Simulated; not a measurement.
Neutral copernicium, 112 electrons, occupied as [Rn] 5f14 6d8.5 7s0.5 7p3 (fractional occupations, a model configuration). All-electron calculation, Dirac Kohn-Sham, PBEsol, spin-unpolarised, spherical densities, point nucleus; open shells are shared between the two j in proportion to 2j + 1. Program: a radial shooting solver on a logarithmic mesh with Libxc functionals.

Unscreened Slater integrals over Kohn-Sham orbitals (cm^-1). Large and small components are both included.

F0(7p3/2,7p3/2): 51529
F2(7p3/2,7p3/2): 27441
F0(7p3/2,7p1/2): 58545
G2(7p3/2,7p1/2): 25787
F0(7p3/2,6d5/2): 64284
F2(7p3/2,6d5/2): 20102
G1(7p3/2,6d5/2): 8856.8
G3(7p3/2,6d5/2): 6984.6
F0(7p3/2,7s1/2): 61751
G1(7p3/2,7s1/2): 24393
F0(7p1/2,7p1/2): 70884
F0(7p1/2,6d5/2): 83891
G3(7p1/2,6d5/2): 19283
F0(7p1/2,7s1/2): 77640
G1(7p1/2,7s1/2): 50720
F0(6d5/2,6d5/2): 116910
F2(6d5/2,6d5/2): 62100
F4(6d5/2,6d5/2): 41606
F0(6d5/2,7s1/2): 97526
G2(6d5/2,7s1/2): 35974
F0(7s1/2,7s1/2): 87269

Run time: the run behind this needed 0.24 s of wall time on one thread (processor not recorded).
